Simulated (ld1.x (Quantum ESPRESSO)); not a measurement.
## fermium: excitation energies, all-electron against PAW

- Element: Fm
- Generator: ld1.x (Quantum ESPRESSO) 7.5
- Type: PAW
- Functional: BLYP
- Relativity: scalar-relativistic
- Frozen core: [Xe] 4f14
- Valence charge: 32
- Reference configuration: 5d10 5f11 6s2 6p6 6d0 7s0 7p0 (charge +3)
- Partial waves: 6s (bound): rcut 1.55, rcutus 1.60 bohr; 7s (bound, empty): rcut 1.55, rcutus 1.60 bohr; 6p (bound): rcut 1.95, rcutus 2.00 bohr; 7p (bound, empty): rcut 1.95, rcutus 2.00 bohr; 5d (bound): rcut 1.10, rcutus 1.40 bohr; 6d (bound, empty): rcut 1.10, rcutus 1.40 bohr; 5f (bound): rcut 1.00, rcutus 1.25 bohr; 5f channel at 0.25 Ry: rcut 1.00, rcutus 1.25 bohr
- Local potential: all-electron potential smoothed inside 1.45 bohr (lloc = -2)
- Core correction: Bessel-smoothed model core inside 0.90 bohr
- Augmentation charge: BESSEL, radius 0.70 bohr

Energies are relative to the spin-unpolarised reference configuration 5d10 5f11 6s2 6p6 6d0 7s0 7p0; without spin polarisation the order of configurations can differ from experiment. Not all tests gave a result: 1 of 7 tests not solved or not reliable. Left out of the table: 5d10 5f12 6s2 6p6 6d0 7s2 7p0 (pseudo-atom not self-consistent, printed error +23 meV).

Its overlap operator is not positive definite in a basis up to 400 Ry (lowest eigenvalue p -1.48), so the file is unfit for use: the generalised eigenproblem breaks down once the basis is large enough, and its test numbers describe a broken file.

```
        valence configuration  charge  ΔE all-electron (eV)  error AE − PS (meV)
5d10 5f12 6s2 6p6 6d0 7s1 7p0      +1               -39.760                  +32
5d10 5f12 6s2 6p6 6d0 7s0 7p0      +2               -26.979                  +47
5d10 5f11 6s2 6p6 6d1 7s1 7p0      +1               -32.718                  +15
5d10 5f12 6s2 6p6 6d0 7s1 7p1       0               -43.041                  +25
5d10 5f11 6s2 6p6 6d1 7s2 7p0       0               -40.280                  +23
5d10 5f12 6s2 6p6 6d0 7s0 7p1      +1               -35.145                  +31
```

The ghost test of this file was not conclusive.

Timing: the run behind this took 4 s (wall time) on one thread (processor not recorded).
